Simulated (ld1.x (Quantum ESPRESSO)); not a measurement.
Pseudopotential generation for actinium (Ac): TM, LDA (PZ), scalar-relativistic.

* Element: Ac (Z = 89)
* Generator: ld1.x (Quantum ESPRESSO) 7.5
* Type: norm-conserving Troullier–Martins (Kleinman–Bylander form)
* Functional: LDA (PZ)
* Relativity: scalar-relativistic
* Frozen core: [Rn]
* Valence charge: 3
* Reference configuration: 5f0 6d1 7s0 7p0 (charge +2)
* Partial waves: 7s (bound, empty): rc 3.00 bohr; 7p (bound, empty): rc 4.20 bohr; 6d (bound): rc 3.35 bohr; 5f (bound, empty): rc 1.40 bohr
* Local potential: the f channel
* Core correction: none

Poles of the logarithmic derivatives, all-electron (AE) and pseudo (PS). s: poles at -0.6, 2.4 (AE) and -0.6, 1.0, 4.0 (PS) Ry. p: poles at -2.4, 0.1, 3.5 (AE) and -2.3, 0.1, 2.3 (PS) Ry. d: poles at -0.8, 1.4 (AE) and -2.9, -0.8, 1.4, 4.9 (PS) Ry. f: poles at -0.9, 0.8, 3.5 (AE) and -0.9, 0.8, 3.5 (PS) Ry. Test radius 4.56 bohr.

- Cutoffs needed: 8 Ry and 8 Ry (the cutoffs (Ry, on a coarse ladder) from which the occupation-weighted sum of valence levels, in a spherical-Bessel basis at the reference potential, stays within 10 and 1 mRy of its value at 400 Ry) The cutoffs count occupied waves only; the empty 5f level needs 80 Ry at the loose tolerance.
- Ghost test: ghost states, extra bound levels that the all-electron valence spectrum of the same l lacks: s at -288.0 eV, p at -234.5 eV, s at -78.3 eV, d at -39.0 eV, p at -31.6 eV; a true bound ghost makes a file unfit for plane-wave use (spherical-Bessel basis up to 400 Ry, 20 bohr box)
- Configuration tests: 1 of 9 tests not solved or not reliable

The calculation behind this took 3.1 s of wall time on one thread (processor not recorded).
